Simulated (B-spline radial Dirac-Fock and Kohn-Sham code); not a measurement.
Model: Dirac-Fock orbitals of the configuration average with a finite nucleus. Program: an atomic code on a B-spline grid.

**Question.** This computed X-ray form factor belongs to an atom or ion in its tabulated ground configuration. Which?

| sin θ/λ (Å⁻¹) | f₀ |
| --- | --- |
| 0.2 | 29.988 |
| 0.45 | 21.141 |
| 0.5 | 19.902 |
| 0.7 | 15.702 |
| 1.1 | 9.611 |
| 1.8 | 5.785 |
| 3.5 | 2.648 |
| 4 | 2.102 |
| 5 | 1.493 |

**Answer.** Sr, with 38 electrons in [Kr] 5s2. f₀ tends to the number of electrons as s goes to zero, which the first rows give only roughly, and the rate of fall reflects the nuclear charge, 38.

**Question.** This computed X-ray form factor belongs to an atom or ion in its tabulated ground configuration. Which?

```tsv
sin θ/λ (Å⁻¹)	f₀
0.06	50.921
0.08	50.860
0.13	50.633
0.27	49.444
1.83	20.020
2.32	15.986
3.76	10.035
4.78	7.094
7.74	4.190
```

**Answer.** Pu⁴³⁺, with 51 electrons in [Kr] 4d10 4f5. f₀ tends to the number of electrons as s goes to zero, which the first rows give only roughly, and the rate of fall reflects the nuclear charge, 94.

**Question.** This computed X-ray form factor belongs to an atom or ion in its tabulated ground configuration. Which?

| sin θ/λ (Å⁻¹) | f₀ |
| --- | --- |
| 0.05 | 24.986 |
| 0.25 | 24.641 |
| 0.35 | 24.304 |
| 0.4 | 24.096 |
| 0.7 | 22.371 |
| 0.9 | 20.862 |
| 1.1 | 19.177 |
| 1.2 | 18.300 |
| 1.8 | 13.201 |

**Answer.** Er⁴³⁺, with 25 electrons in [Ar] 3d7. f₀ tends to the number of electrons as s goes to zero, which the first rows give only roughly, and the rate of fall reflects the nuclear charge, 68.

**Question.** This computed X-ray form factor belongs to an atom or ion in its tabulated ground configuration. Which?

```tsv
sin θ/λ (Å⁻¹)	f₀
0.3	32.543
0.35	32.381
0.45	31.988
0.5	31.759
1.1	27.738
1.2	26.922
1.6	23.580
3.5	12.014
4	10.174
```

**Answer.** No⁶⁹⁺, with 33 electrons in [Ar] 3d10 4s2 4p3. f₀ tends to the number of electrons as s goes to zero, which the first rows give only roughly, and the rate of fall reflects the nuclear charge, 102.

**Question.** This computed X-ray form factor belongs to an atom or ion in its tabulated ground configuration. Which?

| sin θ/λ (Å⁻¹) | f₀ |
| --- | --- |
| 0.1 | 53.596 |
| 0.45 | 46.662 |
| 0.5 | 45.172 |
| 0.6 | 42.010 |
| 0.7 | 38.737 |
| 0.8 | 35.495 |
| 1.1 | 26.952 |
| 1.6 | 18.469 |
| 3 | 10.290 |

**Answer.** Tl²⁷⁺, with 54 electrons in [Kr] 4d10 4f8. f₀ tends to the number of electrons as s goes to zero, which the first rows give only roughly, and the rate of fall reflects the nuclear charge, 81.
